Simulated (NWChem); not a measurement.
```json
[
 {"": "A", "SMILES": "C(F)(=C)F", "formula": "C2H2F2", "geometry optimised at": "B3LYP/6-31G* (spherical d)"},
 {"": "B", "SMILES": "O[SiH2]C(F)(F)F", "formula": "CH3F3OSi", "geometry optimised at": "B3LYP/6-31G* (spherical d)"},
 {"": "C", "SMILES": "O[Si](F)(F)CF", "formula": "CH3F3OSi", "geometry optimised at": "B3LYP/6-31G* (spherical d)"},
 {"": "D", "SMILES": "[SiH3]P", "formula": "SiPH5", "geometry optimised at": "B3LYP/6-31G* (spherical d)"}
]
```

Q: Rank by solvation free energy in water, lowest first, as NWChem gives it at B3LYP/6-31G* with SMD on gas-phase geometries. Flexible species stand in one conformer each, which need not be the lowest.

A: C (-4.5 kcal/mol), B (-2.3 kcal/mol), D (1.3 kcal/mol), A (2.4 kcal/mol)
